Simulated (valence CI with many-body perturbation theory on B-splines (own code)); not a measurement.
Md XXI: electric-dipole lines

Method: relativistic CI+MBPT: three valence electrons over a frozen Dirac-Fock core [Xe] 4f14 5d10, radial functions for each j: 7 s, 7 p, 7 d, 7 f, 4 g, 2 h, with the one-electron correlation potential Σ1, the two-electron term Σ2, the three-electron term Σ3, Breit, model QED; selected CI, second order for the rest, scaled by the run's own slope (own B-spline code, finite nucleus).

No measured levels were compared; by estimate terms of the open shell hold to a few per cent of their energy, and close levels can change places; configurations with another count of f electrons can be misplaced by thousands of cm⁻¹. Excitations out of the core, of the other parity, are not computed and may begin above about 119 eV (a cautious bound); beyond it only levels of the ground parity were kept, without lifetimes.

Lines 101 to 150 of 510 in falling wavelength, among levels below 118.69 eV, chosen from the strongest by gf and those to the six lowest levels. Wavelengths and rates use the calculated energies, so an error of 4000 cm⁻¹ moves a line at 34.40 nm by 1.4 % and its rate by three times that or more. Electric multipoles are in the length gauge, E1 and E2 with the static RPA response of the core. Weak lines are less certain than strong ones. Lines between different terms over intervals too small for the method are left out, as are lines whose strength nearly cancels. Where a level lies close to another of its J and parity, the split of strength between their lines is uncertain. The highest levels of a list are the least certain.

Levels are named by their leading jj configuration (3d3/2^4 stands for four electrons in 3d with j = 3/2), which in mixed levels can hold well under half, so a name can repeat and another be missing. Letters in brackets count levels of one name in rising energy.

| λ vac (nm) | Upper | Lower | A (s⁻¹) | S (a.u.) with core polarisation | S without |
| --- | --- | --- | --- | --- | --- |
| 34.40 | (5f7/2 6p1/2 6p3/2) J=7/2 [a] | (5f7/2 6s 6p3/2) J=9/2 [a] | 5.26e+09 | 8.45e-01 | 1.26e+00 |
| 34.35 | (5f5/2 6p1/2 6p3/2) J=3/2 [a] | (5f5/2 6s 6p3/2) J=3/2 [a] | 3.43e+09 | 2.75e-01 | 4.10e-01 |
| 34.31 | (5f5/2 6p1/2^2) J=5/2 | (5f5/2 6s 6p1/2) J=5/2 [b] | 7.38e+09 | 8.83e-01 | 1.31e+00 |
| 34.29 | (5f5/2 5f7/2 6p1/2) J=7/2 [b] | (5f5/2 5f7/2 6s) J=9/2 [a] | 2.56e+09 | 4.08e-01 | 6.03e-01 |
| 34.26 | (5f5/2 5f7/2 6p1/2) J=9/2 [b] | (5f5/2 5f7/2 6s) J=11/2 [a] | 2.44e+09 | 4.85e-01 | 7.16e-01 |
| 34.11 | (5f5/2 6p1/2^2) J=5/2 | (5f5/2 6s 6p1/2) J=3/2 | 4.77e+09 | 5.60e-01 | 8.30e-01 |
| 34.09 | (5f7/2 6p1/2^2) J=7/2 | (5f7/2 6s 6p1/2) J=7/2 [b] | 7.89e+09 | 1.23e+00 | 1.83e+00 |
| 34.06 | (5f5/2 6p1/2 6p3/2) J=9/2 | (5f5/2 6s 6p3/2) J=9/2 | 4.64e+09 | 9.04e-01 | 1.34e+00 |
| 34.06 | (5f7/2 6p1/2 6p3/2) J=5/2 [a] | (5f7/2 6s 6p3/2) J=7/2 [a] | 5.77e+09 | 6.75e-01 | 1.01e+00 |
| 34.05 | (5f7/2 6p1/2 6p3/2) J=7/2 [a] | (5f7/2 6s 6p3/2) J=7/2 [a] | 2.53e+09 | 3.94e-01 | 5.88e-01 |
| 34.02 | (5f5/2 5f7/2 6p1/2) J=3/2 [b] | (5f5/2 5f7/2 6s) J=3/2 [a] | 1.62e+09 | 1.26e-01 | 1.86e-01 |
| 33.99 | (5f7/2^2 6p1/2) J=11/2 | (5f5/2 5f7/2 6s) J=11/2 [b] | 6.18e+08 | 1.44e-01 | 2.13e-01 |
| 33.95 | (6s 6p1/2 6p3/2) J=3/2 [b] | (6s^2 6p3/2) J=3/2 | 4.74e+09 | 3.66e-01 | 5.43e-01 |
| 33.90 | (5f7/2 6p1/2 6p3/2) J=9/2 [a] | (5f7/2 6s 6p3/2) J=11/2 | 7.07e+09 | 1.36e+00 | 2.03e+00 |
| 33.88 | (6s 6p1/2 6p3/2) J=1/2 | (6s^2 6p3/2) J=3/2 | 5.52e+09 | 2.12e-01 | 3.19e-01 |
| 33.85 | (5f7/2 6p1/2^2) J=7/2 | (5f7/2 6s 6p1/2) J=5/2 | 4.78e+09 | 7.32e-01 | 1.08e+00 |
| 33.71 | (5f7/2 6p1/2 6p3/2) J=7/2 [b] | (5f7/2 6s 6p3/2) J=9/2 [a] | 1.58e+09 | 2.40e-01 | 3.57e-01 |
| 33.69 | (5f5/2 6p1/2 6p3/2) J=3/2 [a] | (5f5/2 6s 6p3/2) J=5/2 [a] | 2.39e+09 | 1.81e-01 | 2.69e-01 |
| 33.68 | (5f5/2 6p1/2 6p3/2) J=5/2 [b] | (5f5/2 6s 6p3/2) J=3/2 [a] | 2.54e+09 | 2.87e-01 | 4.28e-01 |
| 33.51 | (5f5/2 6p1/2 6p3/2) J=7/2 [b] | (5f5/2 6s 6p3/2) J=9/2 | 7.16e+09 | 1.06e+00 | 1.59e+00 |
| 33.50 | (5f7/2 6p1/2 6p3/2) J=9/2 [b] | (5f7/2 6s 6p3/2) J=9/2 [a] | 3.35e+09 | 6.22e-01 | 9.28e-01 |
| 33.43 | (5f5/2 6p1/2^2) J=5/2 | (5f5/2 6s 6p1/2) J=7/2 | 1.00e+10 | 1.11e+00 | 1.65e+00 |
| 33.40 | (5f5/2 5f7/2 6p1/2) J=13/2 | (5f5/2 5f7/2 6s) J=11/2 [a] | 4.86e+08 | 1.25e-01 | 1.83e-01 |
| 33.38 | (5f7/2^3) J=7/2 | (5f5/2^2 6s) J=9/2 | 6.79e+07 | 9.98e-03 | 1.47e-02 |
| 33.38 | (5f7/2 6p1/2 6p3/2) J=7/2 [b] | (5f7/2 6s 6p3/2) J=7/2 [a] | 1.43e+09 | 2.10e-01 | 3.13e-01 |
| 33.33 | (5f7/2 6p1/2^2) J=7/2 | (5f7/2 6s 6p1/2) J=9/2 | 1.02e+10 | 1.49e+00 | 2.21e+00 |
| 33.32 | (5f7/2 6p1/2 6p3/2) J=3/2 | (5f7/2 6s 6p3/2) J=5/2 [a] | 2.28e+09 | 1.66e-01 | 2.47e-01 |
| 33.22 | (5f5/2 6p1/2 6p3/2) J=3/2 [b] | (5f5/2 6s 6p3/2) J=1/2 | 2.97e+09 | 2.15e-01 | 3.19e-01 |
| 33.19 | (5f5/2 5f7/2 6p1/2) J=11/2 [a] | (5f5/2^2 6s) J=9/2 | 8.97e+08 | 1.94e-01 | 2.85e-01 |
| 33.17 | (5f7/2 6p1/2 6p3/2) J=9/2 [b] | (5f7/2 6s 6p3/2) J=7/2 [a] | 1.43e+09 | 2.58e-01 | 3.80e-01 |
| 33.15 | (5f5/2 5f7/2 6p1/2) J=9/2 [a] | (5f5/2^2 6s) J=9/2 | 2.49e+08 | 4.47e-02 | 6.62e-02 |
| 33.13 | (5f7/2 6p1/2 6p3/2) J=7/2 [b] | (5f5/2 6s 6p3/2) J=5/2 [b] | 1.31e+09 | 1.88e-01 | 2.81e-01 |
| 33.06 | (5f7/2 6s 6p1/2) J=5/2 | (5f5/2 6s^2) J=5/2 | 2.43e+08 | 2.60e-02 | 3.90e-02 |
| 33.04 | (5f7/2 6p1/2 6p3/2) J=5/2 [b] | (5f5/2 6s 6p3/2) J=3/2 [b] | 2.21e+09 | 2.36e-01 | 3.50e-01 |
| 32.99 | (5f7/2 6p1/2 6p3/2) J=9/2 [b] | (5f7/2 6s 6p3/2) J=11/2 | 6.12e+08 | 1.08e-01 | 1.61e-01 |
| 32.90 | (5f5/2 6p1/2 6p3/2) J=9/2 | (5f5/2 6s 6p3/2) J=7/2 [a] | 1.01e+09 | 1.77e-01 | 2.62e-01 |
| 32.87 | (5f5/2 6p1/2 6p3/2) J=5/2 [b] | (5f5/2 6s 6p3/2) J=7/2 [a] | 3.14e+09 | 3.30e-01 | 4.92e-01 |
| 32.83 | (5f7/2 6s 6p1/2) J=7/2 [b] | (5f5/2 6s^2) J=5/2 | 2.27e+08 | 3.17e-02 | 4.70e-02 |
| 32.81 | (5f5/2 5f7/2 6p1/2) J=7/2 [a] | (5f5/2^2 6s) J=9/2 | 6.86e+07 | 9.56e-03 | 1.42e-02 |
| 32.78 | (5f5/2 5f7/2 6p1/2) J=5/2 [b] | (5f5/2 5f7/2 6s) J=7/2 [a] | 1.05e+09 | 1.10e-01 | 1.62e-01 |
| 32.73 | (5f7/2 6p1/2 6p3/2) J=11/2 | (5f7/2 6s 6p3/2) J=11/2 | 5.68e+09 | 1.18e+00 | 1.75e+00 |
| 32.72 | (5f5/2 6s 6d3/2) J=3/2 [b] | (6s 6p1/2 6p3/2) J=5/2 | 3.91e+09 | 2.71e-01 | 4.07e-01 |
| 32.62 | (5f7/2^3) J=7/2 | (5f5/2^2 6s) J=7/2 | 3.97e+07 | 5.44e-03 | 8.01e-03 |
| 32.51 | (6p1/2^2 6p3/2) J=3/2 | (6s 6p1/2 6p3/2) J=5/2 | 8.67e+09 | 5.88e-01 | 8.86e-01 |
| 32.40 | (5f5/2 5f7/2 6p1/2) J=9/2 [a] | (5f5/2^2 6s) J=7/2 | 1.44e+07 | 2.41e-03 | 3.48e-03 |
| 32.10 | (5f5/2 6p1/2 6p3/2) J=3/2 [b] | (5f5/2 6s 6p3/2) J=5/2 [a] | 3.00e+09 | 1.96e-01 | 2.91e-01 |
| 32.03 | (5f5/2 6p1/2 6p3/2) J=1/2 | (5f5/2 6s 6p3/2) J=3/2 [a] | 4.64e+09 | 1.51e-01 | 2.23e-01 |
| 31.96 | (5f5/2^2 6p1/2) J=1/2 | (5f5/2^2 6s) J=3/2 | 7.49e+07 | 2.42e-03 | 3.63e-03 |
| 31.88 | (5f5/2 5f7/2 6p1/2) J=9/2 [b] | (5f5/2^2 6s) J=9/2 | 2.12e+08 | 3.38e-02 | 4.99e-02 |
| 31.57 | (5f5/2 6p1/2^2) J=5/2 | (5f5/2 6s 6p1/2) J=5/2 [a] | 1.23e+09 | 1.15e-01 | 1.71e-01 |

Run time: the calculation behind this took 1.7 min (wall time) on one thread of Intel Xeon at 2.3 GHz. The host was shared with other jobs.
